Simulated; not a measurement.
All-electron atom: the plutonium ion Pu2+ in [Rn] 5f6 (the NIST ground configuration).

Method: scalar-relativistic Kohn-Sham, AM05, spin-polarised, spherical densities, finite nucleus; open shells are filled with parallel spins first (spin-orbit coupling, left out, can overturn this in heavy ions); Fermi nuclear charge, rms radius 5.8948 fm; computed with a radial shooting solver on a logarithmic mesh with Libxc functionals.

Energy parts (hartree):
part                       energy
total                 -29534.8700
kinetic                34991.3587
electron-nucleus      -74978.4518
Hartree                10929.0799
exchange-correlation    -476.8567

Orbitals (lengths in bohr, moments of r in powers of bohr):
| orbital | occ. | eigenvalue (hartree) | <r^2> | <r^4> |
|---|---|---|---|---|
| 1s down | 1 | -4487.213 | 0.0002467 | 1.750e-07 |
| 1s up | 1 | -4487.212 | 0.0002467 | 1.750e-07 |
| 2s up | 1 | -846.4425 | 0.003673 | 0.00002371 |
| 2s down | 1 | -846.4416 | 0.003673 | 0.00002371 |
| 2p up | 3 | -698.6981 | 0.003318 | 0.00002201 |
| 2p down | 3 | -698.6973 | 0.003318 | 0.00002201 |
| 3s up | 1 | -215.5142 | 0.02353 | 0.0008352 |
| 3s down | 1 | -215.4936 | 0.02353 | 0.0008351 |
| 3p up | 3 | -174.6964 | 0.02542 | 0.001010 |
| 3p down | 3 | -174.6750 | 0.02541 | 0.001010 |
| 3d up | 5 | -140.2824 | 0.02119 | 0.0007817 |
| 3d down | 5 | -140.2653 | 0.02119 | 0.0007816 |
| 4s up | 1 | -55.87497 | 0.1081 | 0.01670 |
| 4s down | 1 | -55.85999 | 0.1081 | 0.01670 |
| 4p up | 3 | -42.54220 | 0.1268 | 0.02341 |
| 4p down | 3 | -42.52863 | 0.1268 | 0.02340 |
| 4d up | 5 | -29.48503 | 0.1380 | 0.02921 |
| 4d down | 5 | -29.47011 | 0.1379 | 0.02917 |
| 4f up | 7 | -15.78546 | 0.1355 | 0.03248 |
| 4f down | 7 | -15.76391 | 0.1353 | 0.03236 |
| 5s up | 1 | -12.86792 | 0.4578 | 0.2935 |
| 5s down | 1 | -12.79886 | 0.4558 | 0.2908 |
| 5p up | 3 | -8.69760 | 0.5849 | 0.4884 |
| 5p down | 3 | -8.60837 | 0.5816 | 0.4828 |
| 5d up | 5 | -4.41120 | 0.8116 | 0.9965 |
| 5d down | 5 | -4.30067 | 0.8064 | 0.9862 |
| 6s up | 1 | -2.33361 | 2.230 | 7.141 |
| 6s down | 1 | -2.21554 | 2.272 | 7.457 |
| 6p up | 3 | -1.34714 | 3.443 | 17.64 |
| 6p down | 3 | -1.25638 | 3.577 | 19.23 |
| 5f up | 6 | -0.59890 | 2.299 | 11.74 |
| 5f down | 0 | -0.48614 | 2.587 | 16.44 |

The highest occupied level is 5f up at -16.297 eV. Spin moment in Bohr magnetons: 6.

The run behind this took 0.26 s of wall time on one thread (processor not recorded).
